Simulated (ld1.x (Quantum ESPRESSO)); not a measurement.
## Pseudopotential generation for Ba (Z = 56): ultrasoft, PBE, fully relativistic.

```json
{"Element": "Ba", "Generator": "ld1.x (Quantum ESPRESSO) 7.5", "Type": "ultrasoft", "Functional": "PBE", "Relativity": "fully relativistic", "Frozen core": "[Xe]", "Valence charge": "2", "Reference configuration": "5d0 6s1.5 6p0.5", "Partial waves": "6s (bound): rcut 3.00, rcutus 3.25 bohr; 6s channel at 2.45 Ry: rcut 3.00, rcutus 3.25 bohr; 6p (bound): rcut 3.10, rcutus 4.30 bohr; 6p channel at 0.35 Ry: rcut 3.10, rcutus 4.30 bohr; 5d (bound, empty): rcut 2.45, rcutus 2.85 bohr; 5d channel at 3.85 Ry: rcut 2.45, rcutus 2.85 bohr", "Local potential": "all-electron potential smoothed inside 2.55 bohr (lloc = -1)", "Core correction": "none", "Augmentation charge": "PSQ, radius 2.45 bohr"}
```

Open shells are filled in proportion to 2j + 1 (rel_dist='average').

All-electron outer shells of the reference configuration (PBE, scalar-relativistic, ld1.x):

| shell | level (eV) | outermost node (bohr) | outermost maximum (bohr) |
| --- | --- | --- | --- |
| 5s | -34.26 | 0.80 | 1.47 |
| 5p | -19.31 | 0.86 | 1.67 |
| 6s | -3.53 | 1.96 | 4.10 |
| 5d | -2.44 | 1.00 | 2.46 |
| 6p | -1.50 | 2.35 | 5.34 |

Question: Is a potential produced?

Answer: No. ld1.x (Quantum ESPRESSO) 7.5 stopped with "chargeps: negative rho": the pseudo-density turned negative during the self-consistent test, most likely because a state had been found with a wrong node count and its wave set to zero before. Before that it printed "Warning: n=1, l=0 expected 0 nodes, found 1".

Time and hardware: the calculation behind this lasted 0.2 s of wall time on one thread (processor not recorded).
